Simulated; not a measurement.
All-electron atom: the lawrencium ion Lr57+ in [Kr] 4d10.

Method: Dirac Kohn-Sham, LDA (Slater exchange, Perdew-Wang correlation), spin-unpolarised, spherical densities, finite nucleus; Fermi nuclear charge, rms radius 5.95 fm (estimated from 0.836 A^(1/3) + 0.57 fm); computed with a radial shooting solver on a logarithmic mesh with Libxc functionals.

Energy parts (Ry):
| part | energy |
|---|---|
| total | -70590.0857 |
| kinetic | 94281.9592 |
| electron-nucleus | -178089.7290 |
| Hartree | 14111.1371 |
| exchange-correlation | -893.4530 |

Orbitals (lengths in bohr, moments of r in powers of bohr; <r^-3> diverges for s and p1/2):
| orbital | occ. | eigenvalue (Ry) | <r> | <r^-3> | <1/r> | small-component weight |
|---|---|---|---|---|---|---|
| 1s1/2 | 2 | -11478.94 | 0.01144 | - | 152.4 | 1.66e-01 |
| 2s1/2 | 2 | -2421.836 | 0.04707 | - | 39.69 | 4.02e-02 |
| 2p1/2 | 2 | -2356.546 | 0.03734 | - | 39.85 | 4.06e-02 |
| 2p3/2 | 4 | -1855.004 | 0.04918 | 53680 | 26.01 | 3.25e-02 |
| 3s1/2 | 2 | -793.6772 | 0.1226 | - | 14.32 | 1.42e-02 |
| 3p1/2 | 2 | -763.3175 | 0.1142 | - | 14.26 | 1.42e-02 |
| 3p3/2 | 4 | -642.3386 | 0.1345 | 14340 | 10.59 | 1.19e-02 |
| 3d3/2 | 4 | -595.3235 | 0.1152 | 2570 | 10.47 | 1.17e-02 |
| 3d5/2 | 6 | -572.5433 | 0.1210 | 1839 | 9.828 | 1.12e-02 |
| 4s1/2 | 2 | -353.6868 | 0.2511 | - | 6.572 | 6.12e-03 |
| 4p1/2 | 2 | -339.7424 | 0.2459 | - | 6.497 | 6.05e-03 |
| 4p3/2 | 4 | -300.6648 | 0.2776 | 4833 | 5.222 | 5.23e-03 |
| 4d3/2 | 4 | -279.3773 | 0.2650 | 870.3 | 5.095 | 5.04e-03 |
| 4d5/2 | 6 | -272.0051 | 0.2733 | 608.9 | 4.867 | 4.86e-03 |
| 4f5/2 | 0 | -246.8782 | 0.2456 | 171.6 | 4.683 | 4.52e-03 |
| 4f7/2 | 0 | -244.5239 | 0.2493 | 158.9 | 4.599 | 4.45e-03 |
| 5s1/2 | 0 | -197.7102 | 0.4383 | - | 3.625 | 3.17e-03 |
| 5p1/2 | 0 | -190.9490 | 0.4377 | - | 3.574 | 3.12e-03 |
| 5p3/2 | 0 | -174.4902 | 0.4793 | 2104 | 3.040 | 2.82e-03 |

The highest occupied level is 4d5/2 at -3700.8 eV. For comparison, the ionisation energy in NIST's Atomic Spectra Database is 3741 eV (theoretical). In exact Kohn-Sham theory the highest level is minus the ionisation energy, but local and semilocal functionals leave it too shallow, through self-interaction and a potential that decays too fast; potentials with the right tail come closer. Summed over all electrons, <r^2> = 1.802 bohr^2, which gives a Langevin (diamagnetic) susceptibility term of -1.43 x 10^-6 cm^3/mol. The electron density at the nucleus is 1.564e+07 e/bohr^3. The density falls to 0.001 e/bohr^3 at r = 0.79 bohr.

The run behind this needed 0.06 s of wall time on one thread (processor not recorded).
